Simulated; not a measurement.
Reactions of GaH8NSi2, SMILES `[SiH3][NH][GaH][SiH3]`.

Computed with an electronic-structure code on PBE0-D4/def2-TZVP structures; ΔE is electronic, products minus reactants. CCSD(T)/CBS is the MP2 limit (def2-TZVPP, def2-QZVPP) plus CCSD(T) − MP2 in def2-TZVPP, frozen cores. This one scheme is used for every species. DFT in def2-TZVPP. def2 core potentials past Kr. For Br, Ga, In outer-core shells are correlated without core-valence functions, which leaves a few kJ/mol of doubt a bond. Scalar relativity is left out up to krypton. Each species was taken in one conformer, which may not be the lowest.

```
                                                                                       reaction  PBE0-D4 (kJ/mol)  PBE-D4 (kJ/mol)
                     `[SiH3][NH][GaH][SiH3]` + `OC1CC1` → `OC1([SiH3])CC1` + `[NH2][GaH][SiH3]`                59               53
                `[SiH3][NH][GaH][SiH3]` + `OC[SiH2]O` → `OC[SiH](O)[SiH3]` + `[NH2][GaH][SiH3]`                45               37
`[SiH3][NH][GaH][SiH3]` + `[OH][In]([OH])[OH]` → `[OH][In]([OH])[O][SiH3]` + `[NH2][GaH][SiH3]`               -40              -37
                       `[SiH3][NH][GaH][SiH3]` + `BSC(O)O` → `B[S][GaH][SiH3]` + `OC(O)N[SiH3]`               -38              -28
                        `[SiH3][NH][GaH][SiH3]` + `FB(F)S` → `[SiH3][GaH][SH]` + `FB(F)N[SiH3]`               -97              -90
                     `[SiH3][NH][GaH][SiH3]` + `N=C(N)O` → `N=C(N)O[SiH3]` + `[NH2][GaH][SiH3]`               -22              -23
           `[SiH3][NH][GaH][SiH3]` + `CO[SiH](O)Br` → `CO[SiH](Br)O[SiH3]` + `[NH2][GaH][SiH3]`               -45              -42
                           `[SiH3][NH][GaH][SiH3]` + `NCCS` → `N[CH2][GaH][SiH3]` + `[SiH3]NCS`               128              125
                     `[SiH3][NH][GaH][SiH3]` + `O[SiH2]CS` → `O[SiH2][GaH][SiH3]` + `[SiH3]NCS`               125              120
               `[SiH3][NH][GaH][SiH3]` + `C=N[SiH2]Cl` → `[SiH3][GaH][Cl]` + `C=N[SiH2]N[SiH3]`               -26              -20
```

Problem. Give the CCSD(T)/CBS values in the same order. (An estimate is asked.)

Solution. Computed: 62, 60, -46, -33, -92, -26, -50, 138, 145, -21 kJ/mol.

Largest T1 diagnostic: 0.017, for `[OH][In]([OH])[OH]`.

Wall-clock times of runs on species here (5 to 13 atoms): PBE-D4/def2-TZVPP single point (26 runs), 0.95 to 8 s each on 2 to 4 threads, plus one NVIDIA H100 GPU for one of the runs; CCSD(T)/def2-QZVPP single point (3 runs), 3.7 to 25 s each on one NVIDIA H100 GPU, with 2 threads; PBE0-D4/def2-TZVP relaxation (26 runs), 8.5 s to 3.7 min each on 2 to 4 threads, plus one NVIDIA H100 GPU for 3 of the runs; PBE0-D4/def2-TZVP vibrational analysis (16 runs), 36 s to 4.6 min each on 2 to 4 threads, plus one NVIDIA H100 GPU for one of the runs. They ran on various AMD EPYC, Arm Neoverse and Intel Xeon processors (where recorded). Some hosts and some GPUs were shared, so the times are rough. The program was a development build.
